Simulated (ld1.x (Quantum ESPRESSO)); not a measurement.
**Pseudopotential generation for Bi: PAW, PBEsol, fully relativistic.**

Bi, PAW, made with ld1.x (Quantum ESPRESSO) 7.5 (PBEsol, fully relativistic). Core [Kr] 4d10 4f14 5s2, reference 5p6 5d10 6s2 6p2 (charge +1). Waves: 6s (bound): rcut 1.55, rcutus 2.10 bohr; 6s channel at -1.05 Ry: rcut 1.55, rcutus 2.10 bohr; 5p (bound): rcut 1.20, rcutus 1.35 bohr; 6p (bound): rcut 1.20, rcutus 1.35 bohr; 5d (bound): rcut 1.30, rcutus 1.80 bohr; 5d channel at -2.15 Ry: rcut 1.30, rcutus 1.80 bohr. Local part: all-electron potential smoothed inside 1.70 bohr (lloc = -1). Core correction: Bessel-smoothed model core, default radius (core density twice the valence density). Augmentation charge: GAUSS, radius 1.15 bohr.

Open shells are filled in proportion to 2j + 1 (rel_dist='average').

Question: Tests: 5p6 5d10 6s2 6p3; 5p6 5d10 6s2 6p1; 5p6 5d10 6s2 6p0; 5p5 5d10 6s2 6p3; 5p6 5d9 6s2 6p4; 5p6 5d9 6s2 6p3; 5p6 5d10 6s2 6p3.3. Which has the largest error in its energy relative to the reference configuration, and how large is it?

Answer: 5p5 5d10 6s2 6p3, with -67 meV (all-electron minus pseudo) on +96.73 eV.

The ghost test of this file was not conclusive.

Timing: the run behind this took 5.1 s of wall time on one thread (processor not recorded).
